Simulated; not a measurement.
Reactions of AlClH$_{2}$, SMILES `[AlH2][Cl]`.

Computed with an electronic-structure code on PBE0-D4/def2-TZVP structures; ΔE is electronic, products minus reactants. CCSD(T)/CBS is the MP2 limit (def2-TZVPP, def2-QZVPP) plus CCSD(T) − MP2 in def2-TZVPP, frozen cores. Small cases extrapolate CCSD(T) itself. def2 core potentials past Kr. For Ge, Te outer-core shells are correlated without core-valence functions, which leaves a few kJ/mol of doubt a bond. Scalar relativity is left out up to krypton. Each species was taken in one conformer, which may not be the lowest. Close contacts that the SMILES don't draw, and that count in the energies: S···Al 2.57 Å in `C=[C]([AlH2])[SiH2]S`.

```json
{"reaction": "`[AlH2][Cl]` + `C=C(Cl)[SiH2]S` → `C=[C]([AlH2])[SiH2]S` + Cl₂", "CCSD(T)/CBS(def2) (eV)": "?"}
{"reaction": "`[AlH2][Cl]` + `N=CS` → `[AlH2]/[N]=C\\S` + HCl", "CCSD(T)/CBS(def2) (eV)": "0.80"}
{"reaction": "`[AlH2][Cl]` + `OC[Te][GeH3]` → `O[CH2][AlH][Cl]` + `[GeH3][TeH]`", "CCSD(T)/CBS(def2) (eV)": "-0.10"}
{"reaction": "`[AlH2][Cl]` + CH₃OH → `C[O][AlH2]` + HCl", "CCSD(T)/CBS(def2) (eV)": "0.32"}
{"reaction": "`[AlH2][Cl]` + `C[SiH](C)S[SiH2]Cl` → `C[SiH](C)[AlH][Cl]` + `S[SiH2]Cl`", "CCSD(T)/CBS(def2) (eV)": "0.83"}
{"reaction": "`[AlH2][Cl]` + `[CH3][GeH]([CH3])[C]#N` → `N#[C][AlH][Cl]` + `[CH3][GeH2][CH3]`", "CCSD(T)/CBS(def2) (eV)": "-0.29"}
{"reaction": "`[AlH2][Cl]` + BH₃ → `[BH2][AlH2]` + HCl", "CCSD(T)/CBS(def2) (eV)": "?"}
{"reaction": "`[AlH2][Cl]` + `F[SiH](Cl)[GeH3]` → `[AlH3]` + `F[SiH](Cl)[GeH2][Cl]`", "CCSD(T)/CBS(def2) (eV)": "1.14"}
```

(1) Fill in the missing values. (An estimate is asked.)

Largest T1 diagnostic: 0.015, for `[AlH2]/[N]=C\S`.

Extrapolated directly: `[AlH2][Cl]` + BH₃ → `[BH2][AlH2]` + HCl.

Results:

(1) The program gave: `[AlH2][Cl]` + `C=C(Cl)[SiH2]S` → `C=[C]([AlH2])[SiH2]S` + Cl₂: +2.65 eV; `[AlH2][Cl]` + BH₃ → `[BH2][AlH2]` + HCl: +2.05 eV.

Wall-clock times of runs on species here (2 to 15 atoms): PBE0-D4/def2-TZVPP single point (23 runs), 0.2 to 12 s each on 2 to 4 threads, plus one NVIDIA H100 GPU for one of the runs; PBE0-D4/def2-TZVP vibrational analysis (19 runs), 1.5 s to 4.3 min each on 2 to 4 threads. They ran on various AMD EPYC, Arm Neoverse and Intel Xeon processors (where recorded). Some hosts and some GPUs were shared, so the times are rough. The program was a development build.
